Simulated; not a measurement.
An input meant for (SiH3)3N (Si3NH9) (charge 0, singlet).

```yaml
crystal:
  periodic: [false, false, false]
  atoms:
    - {symbol: N, position_ang: [-0.003763, -0.004427, 0.000947]}
    - {symbol: Si, position_ang: [-0.116812, -0.183321, -1.740154]}
    - {symbol: Si, position_ang: [1.245548, -0.856258, 0.889782]}
    - {symbol: Si, position_ang: [-1.129520, 1.037985, 0.850583]}
    - {symbol: Xx, position_ang: [0.084508, 1.120297, -2.443636]}
    - {symbol: H, position_ang: [0.958744, -1.134205, -2.157464]}
    - {symbol: H, position_ang: [-1.445446, -0.730846, -2.151370]}
    - {symbol: H, position_ang: [1.133713, -2.336190, 0.712036]}
    - {symbol: H, position_ang: [2.614160, -0.438412, 0.457286]}
    - {symbol: H, position_ang: [1.066717, -0.519836, 2.335451]}
    - {symbol: H, position_ang: [-2.064101, 1.603906, -0.169822]}
    - {symbol: H, position_ang: [-1.916586, 0.281207, 1.871329]}
    - {symbol: H, position_ang: [-0.427160, 2.160119, 1.545032]}
basis:
  gaussian: {orbitals: "6-31++G**"}
hamiltonian: {xc: {name: LC-wPBE}}
```

```sh
$ dft run in.yaml --threads 4 --pin off --events-out ev --progress --plain --max-ram 3916MiB
```

Shortened log:

```
Error: YAML parse error: error: line 8 column 16: `Xx` is not an element symbol (H … Og, case-exact)
 6 |     - {symbol: Si, position_ang: [1.245548, -0.856258, 0.889782]}
 7 |     - {symbol: Si, position_ang: [-1.129520, 1.037985, 0.850583]}
 8 |     - {symbol: Xx, position_ang: [0.084508, 1.120297, -2.443636]}
 9 |     - {symbol: H, position_ang: [0.958744, -1.134205, -2.157464]}
10 |     - {symbol: H, position_ang: [-1.445446, -0.730846, -2.151370]}
```

In this input an element symbol is wrong. The input was rejected before any iteration.

Run time: the calculation behind this (13 atoms in its input) lasted 0.05 s of wall time on 4 threads of Arm Neoverse V1. The host was shared, so the time is rough. The program was a development build.
